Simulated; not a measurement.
Reaction (substitution at a C–Si bond): `[SiH3]C[SiH2]Br` + `BO` → `BOC[SiH3]` + `[SiH3]Br`

Computed with an electronic-structure code on PBE0-D4/def2-TZVP structures; ΔE is electronic, products minus reactants. CCSD(T)/CBS is the MP2 limit (def2-TZVPP, def2-QZVPP) plus CCSD(T) − MP2 in def2-TZVPP, frozen cores. This one scheme is used for every species. DFT in def2-TZVPP. B3LYP here is the variant with VWN-RPA as its local correlation; programs differ in this. For Br outer-core shells are correlated without core-valence functions, which leaves a few kJ/mol of doubt a bond. Scalar relativity is left out up to krypton. One conformer a species, not always the lowest.

```json
{"species": "`[SiH3]C[SiH2]Br`", "B3LYP-D4 energy (Eh)": "-3195.63843"}
{"species": "`BO`", "B3LYP-D4 energy (Eh)": "-101.96334"}
{"species": "`BOC[SiH3]`", "B3LYP-D4 energy (Eh)": "-432.00451"}
{"species": "`[SiH3]Br`", "B3LYP-D4 energy (Eh)": "-2865.55481"}
```

Question: Work out ΔE.

Answer: ΔE = (-432.00451) + (-2865.55481) − (-3195.63843) − (-101.96334) = 0.04245 Eh = +1.16 eV. CCSD(T)/CBS gives +1.27 eV.

Largest T1 diagnostic among the species: 0.014.

In def2-TZVPP, CCSD(T) changes the Hartree–Fock value by +0.14 eV (the triples alone add +0.01 eV) and MP2 changes it by +0.24 eV. The D4 term adds +0.06 eV with B3LYP and +0.03 eV with PBE0; it sums over pairs of atoms, weighted by their polarisabilities, and B3LYP, whose exchange is more repulsive, gets the larger term.

Wall times of runs on species here (5 to 11 atoms): PBE0-D4/def2-TZVPP single point (4 runs), 0.65 to 4 s each; PBE0-D4/def2-TZVP relaxation (4 runs), 3.9 to 38 s each; MP2/def2-QZVPP single point (2 runs), 30 s each; CCSD(T)/def2-TZVPP single point (4 runs), 2.5 s to 7.7 min each. They ran on 2 to 4 threads of Arm Neoverse V1 (where recorded). Some hosts were shared, so the times are rough. The program was a development build.
